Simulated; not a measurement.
The numbers below are computed, except where a source is named.
Si4+, 10 electrons, occupied as [Ne] (the NIST ground configuration). Level of theory: Dirac Kohn-Sham, BLYP, spin-unpolarised, spherical densities, finite nucleus; Fermi nuclear charge, rms radius 3.1224 fm (a radial shooting solver on a logarithmic mesh with Libxc functionals).

X-ray form factor f0, the Fourier transform of the density (f0(0) = 10):

sin(theta)/lambda (1/angstrom),f0 (electrons)
0.05,9.946
0.1,9.788
0.15,9.533
0.2,9.192
0.25,8.782
0.3,8.318
0.4,7.296
0.5,6.253
0.6,5.278
0.8,3.714
1,2.693
1.25,1.975
1.5,1.608
2,1.266

Time and hardware: the run behind this took 0.07 s on one thread (processor not recorded).
